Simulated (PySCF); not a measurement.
Someone meant to run DF-MP2/def2-SVP in PySCF on CH₅BO (SMILES BOC), singlet, geometry from GFN2-xTB.

Here is a job for PySCF.
```python
from pyscf import gto, scf, mp

mol = gto.Mole()
mol.atom = '''
    B    -0.284439    0.107696    1.267320
    H    -1.175343    0.522671    1.904462
    H     0.676808   -0.367679    1.765657
    O    -0.428169    0.207539   -0.041433
    C     0.514637   -0.225261   -0.988191
    H     1.397500   -0.662278   -0.513068
    H     0.044465   -0.969866   -1.635163
    H     0.816297    0.629928   -1.597881
'''
mol.basis = 'def2-svp'
mol.charge = 0
mol.spin = 0
mol.verbose = 3
mol.build()

mf = scf.RHF(mol)
mf = mf.density_fit(auxbasis='def2-universal-jkfit')
mf.kernel()

pt = mp.MP2(mf, frozen=[1, 2, 3])
pt.kernel()
print('E(MP2) = %.10f' % pt.e_tot)
```

The log (banner, timings and long lists left out):

```
converged SCF energy = -140.241139907901
E(DFRMP2) = -140.599976820553  E_corr = -0.358836912651602
E(SCS-DFRMP2) = -140.600900494034  E_corr = -0.359760586132808
E(MP2) = -140.5999768206
```

Q: Why isn't this the intended calculation, and what should change?

A: The frozen orbitals were listed from 1, but PySCF counts from 0. The run ends without an error, but with the wrong result: -140.59998 Eh against -140.65638 Eh for the correct input (35.40 kcal/mol). Signs: MP2 correlation energy -0.3588 Eh in place of -0.4152 Eh. Mend: frozen=3.
```diff
-pt = mp.MP2(mf, frozen=[1, 2, 3])
+pt = mp.MP2(mf, frozen=3)
 pt.kernel()
```
